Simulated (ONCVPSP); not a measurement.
**Plane-wave convergence, ONCV potential for H (Z = 1)**

- Element: hydrogen (H)
- Generator: ONCVPSP 4.0.1
- Type: optimised norm-conserving Vanderbilt (ONCV)
- Functional: BLYP
- Relativity: scalar-relativistic
- Frozen core: none
- Valence charge: 1
- Reference configuration: 1s1
- Partial waves: 1s: rc 1.00 bohr, ncon 4, nbas 7, qcut 6.8 1/bohr, 2 projectors, debl 1.6 Ha; p scattering state at 0.2 Ha: rc 1.10 bohr, ncon 4, nbas 8, qcut 7.6 1/bohr, 3 projectors, debl 1.7 Ha
- Local potential: polynomial inside 0.90 bohr (lpopt 5, dvloc0 0 Ha)
- Core correction: none

Q: For each optimised wave give the share of its norm inside rc, the residual kinetic energy above qcut (Ha) and the cutoffs (Ha) for errors of 10, 1, 0.1 and 0.01 mHa per electron.

A:

| wave | norm inside rc | residual KE | 10 mHa | 1 mHa | 0.1 mHa | 0.01 mHa |
| --- | --- | --- | --- | --- | --- | --- |
| 1s | 0.297 | 2.6e-04 | 9.0 | 17.8 | 42.2 | 109.9 |
| s projector 2 | 0.194 | 5.6e-04 | 11.8 | 21.1 | 30.2 | 71.5 |
| p projector 1 | 0.015 | 2.5e-07 | 1.1 | 3.1 | 8.1 | 15.7 |
| p projector 2 | 0.115 | 5.4e-06 | 5.1 | 10.6 | 18.8 | 26.8 |
| p projector 3 | 0.107 | 1.7e-05 | 7.5 | 14.0 | 22.8 | 30.6 |

The occupied waves need 18 Ha and 42 Ha for 1 and 0.1 mHa.

Timing: the ONCVPSP run behind this took 1.8 s of wall time on one thread (processor not recorded).
